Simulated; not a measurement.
Values are calculated unless marked as measured or tabulated.
Cl XI, 7 electrons, occupied as [He] 2s2 2p3.

Level of theory: scalar-relativistic Kohn-Sham, LDA (Slater exchange, Perdew-Wang correlation), spin-unpolarised, spherical densities, finite nucleus; Fermi nuclear charge, rms radius 3.3654 fm (a radial shooting solver on a logarithmic mesh with Libxc functionals).

Energy parts (eV):
part                      energy
total                 -10891.795
kinetic                10947.363
electron-nucleus      -23624.146
Hartree                 2267.148
exchange-correlation    -482.160

Orbitals (lengths in bohr, moments of r in powers of bohr):
orbital  occ.  eigenvalue (eV)  <1/r>
1s          2        -3106.501  16.67
2s          2        -543.3193  3.592
2p          3        -493.7839  3.518
3s          0        -201.5520  1.410
3p          0        -187.0521  1.369
3d          0        -169.3332  1.286

The highest occupied level is 2p at -493.78 eV. The density falls to 0.001 e/bohr^3 at r = 1.23 bohr.

Cost: the run behind this took 0.05 s of wall time on one thread (processor not recorded).
